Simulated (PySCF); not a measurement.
The aim was a calculation of C4H10AlCl, singlet, geometry from GFN2-xTB (such geometries of metal compounds can be far from the true shape) with CASSCF(4,3)/STO-3G (PySCF).

Input for PySCF:
```python
from pyscf import gto, scf, mcscf
import numpy

mol = gto.Mole()
mol.atom = '''
    Al    0.20510848    0.25014116    0.50469187
    Cl   -0.26214333   -1.17471118    1.88211199
    C     0.66905852    2.08882634    1.12187490
    H     1.74374906    2.28390119    1.05940743
    H     0.38721099    2.22685437    2.17114252
    H     0.18375406    2.88052214    0.54638428
    C     0.21962597   -0.26073890   -1.45827913
    C     0.32234283    0.98940477   -2.34076315
    C    -1.00203501   -1.10870639   -1.84763753
    H     1.10842135   -0.87870512   -1.67332679
    H     0.42037369    0.72086862   -3.39356321
    H    -0.56532330    1.61092876   -2.23128774
    H     1.18786808    1.58719958   -2.05697691
    H    -1.08415986   -1.98244426   -1.19964004
    H    -0.92610442   -1.45463892   -2.87967323
    H    -1.91971716   -0.52894647   -1.75053476
'''
mol.basis = 'sto-3g'
mol.verbose = 4
mol.build()

mf = scf.RHF(mol)
mf.kernel()
mc = mcscf.CASSCF(mf, 49, 4)
mc.fix_spin_(ss=0.0)
mc.kernel()
occ = numpy.linalg.eigvalsh(mc.fcisolver.make_rdm1(mc.ci, mc.ncas, mc.nelecas))[::-1]
ss = mc.fcisolver.spin_square(mc.ci, mc.ncas, mc.nelecas)[0]
print('natural occupations', occ.round(4), ' <S^2>', round(ss, 4))
```

It wrote (shortened):

```

******** <class 'pyscf.scf.hf.RHF'> ********
method = RHF
initial guess = minao
damping factor = 0
level_shift factor = 0
DIIS = <class 'pyscf.scf.diis.CDIIS'>
diis_start_cycle = 1
diis_space = 8
diis_damp = 0
SCF conv_tol = 1e-09
SCF conv_tol_grad = None
SCF max_cycles = 50
direct_scf = True
direct_scf_tol = 1e-13
Set gradient conv threshold to 3.16228e-05
Initial guess from minao.
init E= -849.16027711215
  HOMO = -0.246187301617393  LUMO = 0.149603130361955  gap/eV = 10.77001
cycle= 1 E= -849.13807749989  delta_E= 0.0222  |g|= 0.295  |ddm|= 4.44
  HOMO = -0.292115276471718  LUMO = 0.279905671952498  gap/eV = 15.56548
cycle= 2 E= -849.18061875715  delta_E= -0.0425  |g|= 0.0672  |ddm|= 0.628
  HOMO = -0.306489209075221  LUMO = 0.298299269622563  gap/eV = 16.45713
cycle= 3 E= -849.183272944523  delta_E= -0.00265  |g|= 0.0191  |ddm|= 0.166
  HOMO = -0.305951066166641  LUMO = 0.294170897645359  gap/eV = 16.33015
cycle= 4 E= -849.183440389728  delta_E= -0.000167  |g|= 0.00248  |ddm|= 0.0419
  HOMO = -0.307352282925627  LUMO = 0.292709789254173  gap/eV = 16.32852
cycle= 5 E= -849.183444744915  delta_E= -4.36e-06  |g|= 0.000705  |ddm|= 0.00668
  HOMO = -0.307284702503593  LUMO = 0.292733142231221  gap/eV = 16.32732
cycle= 6 E= -849.183445101164  delta_E= -3.56e-07  |g|= 0.000154  |ddm|= 0.00191
  HOMO = -0.3073147242964  LUMO = 0.292723435409658  gap/eV = 16.32787
cycle= 7 E= -849.18344512143  delta_E= -2.03e-08  |g|= 4.31e-05  |ddm|= 0.000509
  HOMO = -0.307316180300577  LUMO = 0.292715532308787  gap/eV = 16.32769
cycle= 8 E= -849.183445122496  delta_E= -1.07e-09  |g|= 7.69e-06  |ddm|= 0.000103
  HOMO = -0.307316412477498  LUMO = 0.292714885043076  gap/eV = 16.32768
cycle= 9 E= -849.183445122544  delta_E= -4.73e-11  |g|= 1.49e-06  |ddm|= 2.5e-05
  HOMO = -0.307316134676145  LUMO = 0.292715074311635  gap/eV = 16.32768
Extra cycle  E= -849.183445122541  delta_E= 2.73e-12  |g|= 5.03e-07  |ddm|= 2.95e-06
converged SCF energy = -849.183445122541
Traceback (most recent call last):
  File "input.py", line 31, in <module>
  File "site-packages/pyscf/mcscf/mc1step.py", line 870, in kernel
  File "site-packages/pyscf/mcscf/casci.py", line 878, in check_sanity
AssertionError
```

**Question.** What went wrong, and how is it mended?

**Answer.** The active space reaches past the basis. The run stops with an error: `AssertionError`. Mend: 3 orbitals.
```diff
 mf.kernel()
-mc = mcscf.CASSCF(mf, 49, 4)
+mc = mcscf.CASSCF(mf, 3, 4)
 mc.fix_spin_(ss=0.0)
```
The mended run converges to -849.19862 Eh.
